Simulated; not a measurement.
Values are calculated unless marked as measured or tabulated.
Ts I, configuration [Rn] 5f14 6d10 7s2 7p4.5 7d0.5 (fractional occupations, a model configuration). Code: a radial shooting solver on a logarithmic mesh with Libxc functionals. Model: scalar-relativistic Kohn-Sham, BP86, spin-polarised, spherical densities, finite nucleus; open shells are filled with parallel spins first (spin-orbit coupling, left out, can overturn this in heavy ions); Fermi nuclear charge, rms radius 6.13 fm (estimated from 0.836 A^(1/3) + 0.57 fm).

Normalised radial functions P(r) = r R(r), r in bohr:

| r | 7s up | 7s down | 7p down |
|---|---|---|---|
| 0.001521 | 0.0886 | 0.0895 | 0.0050 |
| 0.00218 | 0.0938 | 0.0948 | 0.0085 |
| 0.003125 | 0.0919 | 0.0929 | 0.0142 |
| 0.004516 | 0.0775 | 0.0783 | 0.0234 |
| 0.006472 | 0.0459 | 0.0464 | 0.0369 |
| 0.009277 | -0.0055 | -0.0055 | 0.0552 |
| 0.0133 | -0.0698 | -0.0705 | 0.0755 |
| 0.01906 | -0.1217 | -0.1229 | 0.0887 |
| 0.02754 | -0.1146 | -0.1158 | 0.0756 |
| 0.03947 | -0.0116 | -0.0117 | 0.0175 |
| 0.05657 | 0.1380 | 0.1394 | -0.0738 |
| 0.08109 | 0.1577 | 0.1593 | -0.1177 |
| 0.1162 | -0.0671 | -0.0678 | -0.0159 |
| 0.1666 | -0.2400 | -0.2424 | 0.1464 |
| 0.2407 | 0.0560 | 0.0566 | 0.0726 |
| 0.345 | 0.3255 | 0.3288 | -0.1907 |
| 0.4945 | -0.1224 | -0.1238 | -0.1104 |
| 0.7088 | -0.4697 | -0.4743 | 0.2741 |
| 1.016 | 0.1353 | 0.1379 | 0.2363 |
| 1.456 | 0.8213 | 0.8283 | -0.2906 |
| 2.104 | 0.7523 | 0.7494 | -0.6732 |
| 3.016 | 0.3250 | 0.3187 | -0.5994 |
| 4.322 | 0.0677 | 0.0662 | -0.3107 |
| 6.195 | 0.0057 | 0.0056 | -0.0920 |
| 8.88 | 0.0001 | 0.0001 | -0.0146 |
| 12.73 | 0.0000 | 0.0000 | -0.0010 |
| 18.39 | 0.0000 | 0.0000 | 0.0000 |
| 26.36 | 0.0000 | 0.0000 | 0.0000 |
| 37.78 | 0.0000 | 0.0000 | 0.0000 |

7s up: eigenvalue -27.316 eV, 6 radial nodes at r = 0.00898, 0.0406, 0.107, 0.230, 0.462, 0.960 bohr, <r> = 1.87 bohr, 90 % of the charge inside 2.67 bohr. 7s down: eigenvalue -26.767 eV, 6 radial nodes at r = 0.00898, 0.0406, 0.107, 0.230, 0.462, 0.960 bohr, <r> = 1.86 bohr, 90 % of the charge inside 2.65 bohr. 7p down: eigenvalue -7.830 eV, 5 radial nodes at r = 0.0425, 0.120, 0.266, 0.549, 1.21 bohr, <r> = 2.78 bohr, 90 % of the charge inside 4.10 bohr.

Time and hardware: the calculation behind this took 0.59 s (wall time) on one thread (processor not recorded).
